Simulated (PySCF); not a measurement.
# Si3H5BrO3

Si3H5BrO3 is a molecule, neutral, singlet. The structure was relaxed in the gas phase by PBE0-D3(BJ)/def2-SVP. No frequency run checks that it is a minimum.

SMILES: Br[SiH]1O[SiH2]O[SiH2]O1

```xyz
12

O     0.335   -1.473    0.333
Si   -1.298   -1.134    0.414
O    -1.462    0.505    0.193
Si   -0.367    1.733   -0.043
O     1.149    1.033   -0.088
Si    1.617   -0.549   -0.144
Br    2.149   -1.072   -2.229
H    -1.792   -1.517    1.760
H    -2.016   -1.855   -0.667
H    -0.648    2.406   -1.335
H    -0.415    2.680    1.100
H     2.785   -0.784    0.723
```
(Å; atoms numbered from 1)

Shieldings: GIAO PBE0/pcSseg-1. Shifts are against computed references at the same level: H TMS (σ 31.27 ppm), Si TMS (σ 352.0 ppm). Core levels by delta-SCF with SCAN, pcX-2 on the ionised atom and pcseg-1 elsewhere, spin-free X2C (2p3/2 is the spin-free 2p value less a third of a first-order spin-orbit splitting); from the vacuum level, for chosen atoms.

Q: Give the NMR and core-level values of the distinct atoms.

A: 
```tsv
atoms	bonded to	σ (ppm)	δ (ppm)	core level (eV)
O1 O5	2 Si	219.9	-	1s 538.36
Si2 Si4	2 O + 2 H	383.1	-31.1	2p3/2 108.44
O3	2 Si	250.9	-	1s 538.33
Si6	1 Br + 2 O + 1 H	381.3	-29.3	2p3/2 108.81
Br7	1 Si	2441.0	-	-
H8 H11	1 Si	26.07	5.20	-
H9 H10	1 Si	26.01	5.26	-
H12	1 Si	25.70	5.56	-
```

Values are those of this one static structure; atoms that internal rotation interchanges would show their mean in an NMR spectrum.

Q: Which of Si2, Si6 holds its core electrons tightest, and by how much against the loosest?

A: Si6 (bonded to 1 Br + 2 O + 1 H), by 0.38 eV over Si2 (bonded to 2 O + 2 H).

Q: By CAM-B3LYP/def2-SVPD (TDDFT singlets, Tamm-Dancoff triplets, ionisation by delta-SCF), where does absorption start, and what does vertical ionisation take?

A: The lowest singlet lies at 7.54 eV (f 0.024), the strongest of the first 6 at 7.57 eV (f 0.039), the lowest triplet at 7.07 eV; vertical ionisation takes 10.92 eV.

Shieldings and excitations lack spin-orbit coupling, which matters at and next to atoms heavier than Zn.

Cost: 3 timed runs behind this (inputs of 12 atoms) took 27 s to 5.5 min of wall time each, on one thread of Intel Xeon Platinum 8488C. For example: PBE0/pcSseg-1 NMR shielding, 27 s; TDDFT CAM-B3LYP/def2-SVPD, 5.5 min. Each time covers all that its run computed. The hosts were shared, so the times are rough.
